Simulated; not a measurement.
Reaction (cleavage of the Ge–Si bond): `F[C@H]1O[Si@H]1[GeH3]` + `BNC=C` → `B[N]([GeH3])C=C` + `FC1O[SiH2]1`

Computed with an electronic-structure code on PBE0-D4/def2-TZVP structures; ΔE is electronic, products minus reactants. CBS: MP2 limit from def2 TZ/QZ plus the TZ coupled-cluster correction, frozen cores. DFT in def2-TZVPP. For Ge outer-core shells are correlated without core-valence functions, which leaves a few kJ/mol of doubt a bond. Scalar relativity is left out up to krypton. Each species was taken in one conformer, which may not be the lowest.

```
         level  ΔE (kJ/mol)  difference from CCSD(T)/CBS
        PBE-D4         41.7                         21.1
     r2SCAN-D4         34.4                         13.8
       PBE0-D4         37.7                         17.1
       ωB97X-V         24.8                          4.2
       ωB97M-V         24.5                          3.9
        r2SCAN         35.3                         14.7
          PBE0         41.1                         20.5
MP2/def2-TZVPP         10.8                         -9.8
MP2/def2-QZVPP         12.3                         -8.3
CCSD/CBS(def2)         21.5                          0.9
   CCSD(T)/CBS         20.6                            0
```

Largest T1 diagnostic among the species: 0.015.

From PBE to PBE0 (25 % exact exchange), in def2-TZVPP and without D4, ΔE moves by −4.7 kJ/mol. The D4 term adds −6.6 kJ/mol with B3LYP and −3.3 kJ/mol with PBE0; it sums over pairs of atoms, weighted by their polarisabilities, and B3LYP, whose exchange is more repulsive, gets the larger term.

B3LYP here is the variant with VWN-RPA as its local correlation; programs differ in this.

CCSD(T)/CBS has its own doubt, a few kJ/mol and more with outer-core shells, so smaller differences from it don't rank the levels.

Wall-clock times of runs on species here (7 to 13 atoms): PBE-D4/def2-TZVPP single point (4 runs), 1.1 to 9.5 s each on 2 to 4 threads, plus one NVIDIA H100 GPU for one of the runs; PBE0-D4/def2-TZVP vibrational analysis (3 runs), 56 s to 3 min each on 2 to 4 threads. They ran on various AMD EPYC and Arm Neoverse processors (where recorded). Some hosts and some GPUs were shared, so the times are rough. The program was a development build.
